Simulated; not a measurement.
All-electron atom: Np XLV in [Kr] 4d10 4f3. All-electron calculation, scalar-relativistic Kohn-Sham, PBEsol, spin-polarised, spherical densities, finite nucleus; open shells are filled with parallel spins first (spin-orbit coupling, left out, can overturn this in heavy ions); Fermi nuclear charge, rms radius 5.7436 fm. Program: a radial shooting solver on a logarithmic mesh with Libxc functionals. Some entries of the table are withheld. Estimate them.

orbital  occ.  eigenvalue (hartree)  <1/r> (bohr^-1)
1s down     1             -4443.027            124.9
1s up       1             -4443.027            124.9
2s up       1             -891.3728            29.46
2s down     1             -891.3636            29.46
2p up       3             -750.4770            24.49
2p down     3             -750.4688            24.49
3s up       1             -277.5332            10.91
3s down     1             -277.3362            10.92
3p up       3             -238.3635            9.518
3p down     3             -238.1549            9.525
3d up       5             -205.1725            8.814
3d down     5             -205.0104            8.820
4s up       1             -116.7376            5.040
4s down     1             -116.4718            5.033
4p up       3             -103.0018            4.498
4p down     3             -102.7572            4.492
4d up       5                   (1)              (2)
4d down     5                   (3)              (4)
4f up       3                   (5)            3.886
4f down     0                   (6)            3.882

Answer. 
(1) 4d up eigenvalue (hartree): -90.00567
(2) 4d up <1/r> (bohr^-1): 4.154
(3) 4d down eigenvalue (hartree): -89.76025
(4) 4d down <1/r> (bohr^-1): 4.147
(5) 4f up eigenvalue (hartree): -77.60667
(6) 4f down eigenvalue (hartree): -77.31007

Timing: the run behind this took 0.18 s on one thread (processor not recorded).
